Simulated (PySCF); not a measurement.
Mg(F)(SH) (FHMgS), SMILES [F][Mg][SH]. Heavy atoms are numbered as in [Mg:1]([F:2])[SH:3]. Hydrogens are named by the atom that carries them.

Geometry: B3LYP-D3(BJ)/def2-TZVP. The values are those of a single conformer.

These are PySCF with PBE0/def2-TZVPD values and carry that method's errors.

Mulliken values depend strongly on the basis, most of all with diffuse functions as here. ESP charges are fitted to the potential on shells at 1.4 to 2.0 van der Waals radii. Atomic charges (e), one atom of each kind:

```json
[
 {"atom": "Mg1", "ESP fit": "0.97", "Mulliken": "1.07", "IAO": "1.62", "meta-Löwdin": "1.55"},
 {"atom": "F2", "ESP fit": "-0.58", "Mulliken": "-0.68", "IAO": "-0.89", "meta-Löwdin": "-0.87"},
 {"atom": "S3 (SH)", "ESP fit": "-0.52", "Mulliken": "-0.62", "IAO": "-0.82", "meta-Löwdin": "-0.78"},
 {"atom": "H on S3", "ESP fit": "0.13", "Mulliken": "0.22", "IAO": "0.10", "meta-Löwdin": "0.10"}
]
```
